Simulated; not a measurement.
Species: Np. Configuration: [Rn] 5f3 6d2.5 7s1.5 (fractional occupations, a model configuration). Method: scalar-relativistic Kohn-Sham, PBE, spin-unpolarised, spherical densities, point nucleus; computed with a radial shooting solver on a logarithmic mesh with Libxc functionals.

Unscreened Slater integrals over Kohn-Sham orbitals (cm^-1).

F0(6d,6d): 66018
F2(6d,6d): 33563
F4(6d,6d): 21885
F0(6d,7s): 56134
G2(6d,7s): 21803
F0(6d,5f): 83647
F2(6d,5f): 26688
F4(6d,5f): 14143
G1(6d,5f): 16157
G3(6d,5f): 11774
G5(6d,5f): 8780.9
F0(6d,6p): 80376
F2(6d,6p): 35467
G1(6d,6p): 36876
G3(6d,6p): 22984
F0(7s,7s): 50865
F0(7s,5f): 64479
G3(7s,5f): 3892.4
F0(7s,6p): 62855
G1(7s,6p): 5777.7
F0(5f,5f): 150320
F2(5f,5f): 74105
F4(5f,5f): 48095
F6(5f,5f): 35193
F0(5f,6p): 124990
F2(5f,6p): 57017
G2(5f,6p): 39713
G4(5f,6p): 29011
F0(6p,6p): 112830
F2(6p,6p): 61628

Derived for the open shells (J is the average intra-shell exchange parameter used in DFT+U). 5f: F4/F2 = 0.649, F6/F2 = 0.475, J = (286 F2 + 195 F4 + 250 F6)/6435 = 6118 cm^-1. 6d: Racah B = F2/49 - 5 F4/441 = 436.8 cm^-1, C = 35 F4/441 = 1737 cm^-1, C/B = 3.98, F4/F2 = 0.652, J = (F2 + F4)/14 = 3961 cm^-1.

Cost: the calculation behind this took 0.21 s of wall time on one thread (processor not recorded).
